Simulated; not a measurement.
Reactions of CH9AlOSi2 (`[SiH3]C[O][AlH][SiH3]`).

Calculated with an electronic-structure code (gas phase, PBE0-D4/def2-TZVP geometries, no zero-point term in ΔE). CCSD(T)/CBS adds triple-zeta CCSD(T) − MP2 to the extrapolated MP2 energy (def2 sets, frozen cores). This one scheme is used for every species. For Se outer-core shells are correlated without core-valence functions, which leaves a few kJ/mol of doubt a bond. Scalar relativity is left out up to krypton. Each species was taken in one conformer, which may not be the lowest.

(1) Order these by ΔE at CCSD(T)/CBS, lowest first. (Best estimate.)
A. `[SiH3]C[O][AlH][SiH3]` + `N=C[SeH]` → `[SiH3]/N=C\[SeH]` + `[AlH2][O]C[SiH3]`
B. `[SiH3]C[O][AlH][SiH3]` + `[SiH3]C[SiH2]Cl` → `[SiH3][CH2][AlH][SiH3]` + `[SiH3]CO[SiH2]Cl`
C. `[SiH3]C[O][AlH][SiH3]` + `CN(C)N` → `CN(C)N[SiH3]` + `[AlH2][O]C[SiH3]`
D. `[SiH3]C[O][AlH][SiH3]` + `C=NCS` → `C=NCS[SiH3]` + `[AlH2][O]C[SiH3]`
E. `[SiH3]C[O][AlH][SiH3]` + `O[SiH2]F` → `O[SiH](F)C[SiH3]` + `[OH][AlH][SiH3]`
F. `[SiH3]C[O][AlH][SiH3]` + `B[SiH](O)[SiH3]` → `B[SiH]([SiH3])O[SiH3]` + `[AlH2][O]C[SiH3]`
G. `[SiH3]C[O][AlH][SiH3]` + `O[SiH2]F` → `F[SiH2]OC[SiH3]` + `[OH][AlH][SiH3]`

Largest T1 diagnostic: 0.014, for `[SiH3]C[O][AlH][SiH3]`.

## Answers

(1) E (-132.1 kJ/mol), F (-96.7 kJ/mol), D (-50.9 kJ/mol), A (-37.2 kJ/mol), C (-22.7 kJ/mol), G (-2.4 kJ/mol), B (+36.8 kJ/mol).

Wall times of runs on species here (6 to 15 atoms): PBE0-D4/def2-TZVP relaxation (17 runs), 12 s to 3.7 min each on 2 to 4 threads, plus one NVIDIA H100 GPU for one of the runs; PBE0-D4/def2-TZVP vibrational analysis (9 runs), 38 s to 3.6 min each on 2 to 4 threads. They ran on various AMD EPYC, Arm Neoverse and Intel Xeon processors (where recorded). Some hosts and some GPUs were shared, and the program was a development build.
